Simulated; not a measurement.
# What each rung costs, and what it gives

Saddle point of CH₇FOSi, closed shell (SiH₃OF ([OH][SiH2][F]) + CH₄ → CH₆OSi ([CH3][SiH2][OH]) + HF; bonds formed: Si1–C7, F2–H6; bonds broken: Si1–F2, H6–C7), PBE0-D4/def2-TZVP structure:

```csv
atom,x (Å),y (Å),z (Å)
Si1,-0.6009,0.3087,-0.5707
F2,1.3707,0.6200,-0.8151
H3,-0.5513,-0.2713,-1.9285
H4,-1.9056,-0.1224,0.0029
O5,-0.7317,1.9172,-0.3041
H6,1.0269,-0.1898,0.0328
C7,0.3253,-0.9634,0.8273
H8,0.0525,2.4150,-0.5482
H9,-0.1994,-1.8544,0.4811
H10,1.3430,-1.2897,1.0881
H11,-0.1295,-0.5699,1.7343
```

Barriers are electronic and count from the start structure reached by relaxing down the imaginary mode.

Computed with an electronic-structure code (basis: as named in each row); correlated methods freeze the cores. B3LYP uses VWN-RPA correlation. Extrapolation: Hartree–Fock as exp(−7.88 √X), correlation as X^−2.97.

Times are rough, for one single point on 4 threads of a shared host (AMD EPYC).

The estimate by CCSD(T) at an estimated basis limit (MP2 extrapolated from triple and quadruple zeta, plus CCSD(T) − MP2 in triple zeta) is 297.3 kJ/mol.

```json
{"method": "HF", "basis": "STO-3G", "time (s)": "under 1", "barrier (kJ/mol)": "479.4", "method less estimate": "182.1"}
{"method": "PBE-D4", "basis": "STO-3G", "time (s)": "under 1", "barrier (kJ/mol)": "255.5", "method less estimate": "-41.7"}
{"method": "SPW92", "basis": "def2-SVP", "time (s)": "under 1", "barrier (kJ/mol)": "191.1", "method less estimate": "-106.2"}
{"method": "B3LYP-D4", "basis": "6-31G", "time (s)": "1", "barrier (kJ/mol)": "263.9", "method less estimate": "-33.4"}
{"method": "PBE-D4", "basis": "def2-SVP", "time (s)": "1", "barrier (kJ/mol)": "231.8", "method less estimate": "-65.5"}
{"method": "PBE0-D4", "basis": "def2-SVP", "time (s)": "1", "barrier (kJ/mol)": "254.0", "method less estimate": "-43.3"}
{"method": "SPW92", "basis": "def2-TZVPP", "time (s)": "2", "barrier (kJ/mol)": "208.3", "method less estimate": "-89.0"}
{"method": "BLYP-D4", "basis": "def2-TZVPP", "time (s)": "3", "barrier (kJ/mol)": "279.3", "method less estimate": "-18.0"}
{"method": "PBE-D4", "basis": "def2-TZVPP", "time (s)": "3", "barrier (kJ/mol)": "248.9", "method less estimate": "-48.4"}
{"method": "B3LYP-D4", "basis": "def2-TZVPP", "time (s)": "4", "barrier (kJ/mol)": "293.9", "method less estimate": "-3.4"}
{"method": "BHLYP-D4", "basis": "def2-TZVPP", "time (s)": "4", "barrier (kJ/mol)": "319.4", "method less estimate": "22.2"}
{"method": "PBE0-D4", "basis": "def2-TZVPP", "time (s)": "4", "barrier (kJ/mol)": "270.5", "method less estimate": "-26.7"}
{"method": "wB97M-V", "basis": "def2-SVP", "time (s)": "4", "barrier (kJ/mol)": "265.4", "method less estimate": "-31.8"}
{"method": "CAM-B3LYP-D4", "basis": "def2-TZVPP", "time (s)": "4", "barrier (kJ/mol)": "295.6", "method less estimate": "-1.7"}
{"method": "r2SCAN-D4", "basis": "def2-TZVPP", "time (s)": "5", "barrier (kJ/mol)": "270.5", "method less estimate": "-26.7"}
{"method": "r2SCAN0-D4", "basis": "def2-TZVPP", "time (s)": "6", "barrier (kJ/mol)": "284.3", "method less estimate": "-13.0"}
{"method": "CCSD(T)", "basis": "def2-SVP", "time (s)": "6", "barrier (kJ/mol)": "299.9", "method less estimate": "2.6"}
{"method": "RPA on PBE", "basis": "def2-TZVPP", "time (s)": "7", "barrier (kJ/mol)": "298.2", "method less estimate": "0.9"}
{"method": "B2PLYP", "basis": "def2-TZVPP", "time (s)": "8", "barrier (kJ/mol)": "300.1", "method less estimate": "2.8"}
{"method": "PBE-QIDH", "basis": "def2-TZVPP", "time (s)": "8", "barrier (kJ/mol)": "287.4", "method less estimate": "-9.9"}
{"method": "B97M-V", "basis": "def2-TZVPP", "time (s)": "9", "barrier (kJ/mol)": "293.2", "method less estimate": "-4.1"}
{"method": "wB97X-V", "basis": "def2-TZVPP", "time (s)": "9", "barrier (kJ/mol)": "289.1", "method less estimate": "-8.1"}
{"method": "wB97M-V", "basis": "def2-TZVPP", "time (s)": "10", "barrier (kJ/mol)": "283.8", "method less estimate": "-13.5"}
{"method": "MP2", "basis": "def2-QZVPP", "time (s)": "34", "barrier (kJ/mol)": "291.9", "method less estimate": "-5.4"}
{"method": "CCSD(T)", "basis": "def2-TZVPP", "time (s)": "150", "barrier (kJ/mol)": "298.5", "method less estimate": "1.3"}
```

All methods are single points on the PBE0-D4 structures.

No T1 diagnostic of these runs exceeds 0.012.

Labels in which every atom is bracketed show which atoms are joined, not bond orders.
